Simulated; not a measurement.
Species: CH₇OSi₂ (charge 0, doublet). It need not be the lowest isomer of its formula. SMILES: [CH2][SiH2]O[SiH3]
Structure (B3LYP-D3(BJ)/def2-TZVP minimum search):
```xyz
11

C     -2.5327     0.0873     0.0421
Si    -0.9303    -0.6622    -0.4363
O      0.2861     0.2577     0.1635
Si     1.8929     0.5048     0.3415
H     -3.4851    -0.3449    -0.2458
H     -2.6005     0.9935     0.6331
H     -0.8078    -0.7429    -1.9151
H     -0.8155    -2.0445     0.0970
H      2.5396     0.6522    -0.9837
H      2.5118    -0.6375     1.0545
H      2.0888     1.7420     1.1270
```
Charge 0, spin multiplicity 2.

Quantity: atomisation energy (electronic, to ground-state atoms), in kcal/mol. Valence correlation only, unless marked. UHF or UKS for open shells. Spin-orbit coupling is left out. Non-relativistic. The coupled-cluster limit lacks core correlation, which all-electron functionals hold. Basis-set limits of correlation are two-point, X^-3; Hartree-Fock from the larger set.

```csv
level,program,atomisation energy (kcal/mol),minus last row
BLYP/def2-TZVPD,unnamed code,874.8,-22.8
revPBE/def2-TZVPD,unnamed code,858.3,-39.3
r2SCAN-D3(BJ)/def2-TZVPD,unnamed code + dftd3,896.6,-1.0
PBE0-D3(BJ)/def2-TZVP,unnamed code + dftd3,884.0,-13.6
r2SCAN0-D4/def2-TZVPD,unnamed code + dftd4,888.1,-9.5
HSE06-D3(BJ)/def2-TZVPD,unnamed code + dftd3,883.8,-13.8
MP2/6-31G*,unnamed code,797.3,-100.3
RI-MP2/aug-cc-pV(Q+d)Z,unnamed code,894.5,-3.1
"RI-MP2/CBS(aug-cc-pV(T+d)Z,aug-cc-pV(Q+d)Z)",unnamed code,902.1,4.5
SCS-MP2/6-31G,unnamed code,700.3,-197.3
SCS-MP2/cc-pV(T+d)Z,unnamed code,881.3,-16.3
CCSD/cc-pV(Q+d)Z,unnamed code,879.8,-17.8
CCSD(T)/STO-3G,unnamed code,923.4,25.8
CCSD(T)/cc-pVTZ,unnamed code,866.4,-31.2
"CCSD(T)/CBS(cc-pV(T+d)Z,cc-pV(Q+d)Z)",unnamed code,897.6,0.0
```
